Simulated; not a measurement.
`[AlH2][O][SiH2][AlH2]` + H₂S → `[AlH2][O][SiH2]S` + `[AlH3]` at 500 K and 1 bar (cleavage of the Si–Al bond).

Isolated molecules relaxed with PBE0-D4/def2-TZVP; ΔE leaves out vibrations. CBS: MP2 limit from def2 TZ/QZ plus the TZ coupled-cluster correction, frozen cores. This one scheme is used for every species. Each species was taken in one conformer, which may not be the lowest.

```
                species  CCSD(T)/CBS energy (Eh)  H − E (kJ/mol)  S (J/(mol·K))
`[AlH2][O][SiH2][AlH2]`               -851.94680           180.8          473.9
                    H₂S               -398.97279            57.0          224.0
     `[AlH2][O][SiH2]S`              -1007.16932           166.7          433.9
               `[AlH3]`               -243.78045            68.7          232.2
```

H − E and S are ideal-gas, rigid-rotor, harmonic terms from PBE0-D4/def2-TZVP, for one conformer and one mirror image of each species. 1 Eh = 2625.50 kJ/mol, R = 8.31446 J/(mol·K).

Task: By hand: ΔE, ΔH, ΔS and ΔG.

Result: ΔE = (-1007.16932) + (-243.78045) − (-851.94680) − (-398.97279) = -0.03018 Eh = -79.2 kJ/mol. Δ(H − E) = 166.7 + 68.7 − 180.8 − 57.0 = -2.4, so ΔH = -81.6 kJ/mol. ΔS = 433.9 + 232.2 − 473.9 − 224.0 = -31.8 J/(mol·K). ΔG = -81.6 − 500 × (-31.8)/1000 = -65.7 kJ/mol.

Task: By hand: the equilibrium constant, and the temperature at which ΔG would vanish if ΔH and ΔS stayed fixed.

Result: log₁₀ K = −ΔG/(RT ln 10) = 6.9. ΔG = 0 at ΔH/ΔS = 2566 K, far beyond where these terms or the molecules hold.

ΔH outweighs TΔS. A doubt of 5 kJ/mol in ΔE shifts log₁₀ K by 0.5 here. Other conformers and mirror images would add mixing entropy, several J/(mol·K) or more a flexible species. Modes under 60 cm⁻¹, often nearly free rotors, make the harmonic entropy too high. These are equilibria of isolated gas molecules and say nothing of rates. Largest T1 diagnostic: 0.013 (customary marks: 0.02 for closed shells, 0.045 for open ones).

Wall times of runs on species here (3 to 10 atoms): PBE0-D4/def2-TZVP relaxation (4 runs), 0.6 to 71 s each; PBE0-D4/def2-TZVP vibrational analysis (4 runs), 2.9 s to 2.8 min each. They ran on 2 threads of Arm Neoverse V2 (where recorded). Some hosts were shared, and the program was a development build.
